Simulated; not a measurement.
Born–Oppenheimer molecular dynamics of Cl$_{2}$FGeH (5 atoms, charge 0, multiplicity 1). It starts from a relaxed structure.

Computed with an electronic-structure code, RKS B3LYP/def2-SVP.

```
ensemble        : NVT, Langevin thermostat
time step       : 0.5 fs
steps asked     : 150
set temperature : 1000 K
friction        : 0.02 /fs
seed            : 896174
```

First frame:

```xyz
5
Properties=species:S:1:pos:R:3
Ge -0.004 -0.007 -0.058
F 0.016 0.027 1.674
Cl 2.041 0.020 -0.708
Cl -1.002 1.777 -0.708
H -0.733 -1.270 -0.515
```

What does the run give?

All steps were run.

```json
{"steps done": "150", "time covered": "75 fs", "mean temperature over the second half": "1109 K", "spread of the potential energy over the second half": "13.2 meV per atom", "mean potential energy of the second half above the start": "57.7 meV per atom"}
```

The mean temperature of the second half is 11 % above the set value. A run of 0.075 ps of so small a system gives no equilibrium averages.

What happens to the structure?

The same pairs are bonded in the first frame and the last. Pairs count as bonded within 1.25 times the sum of covalent radii (0.12 Å more for H–H). This is one draw of velocities; another would differ in detail.

How do temperature and energy run in time?


```csv
time (fs),T (K),potential energy less start (eV)
0.0,800,0.000
6.0,686,0.134
12.0,825,0.275
18.0,965,0.159
24.0,949,0.089
30.0,755,0.197
36.0,1160,0.165
42.0,815,0.183
48.0,988,0.274
54.0,899,0.342
60.0,1322,0.335
66.0,1361,0.287
72.0,1288,0.329
```

The run took 4.8 min on 1 thread of Intel(R) Xeon(R) Platinum 8488C (Sapphire Rapids), with other jobs on the host, peak memory 0.2 GiB.
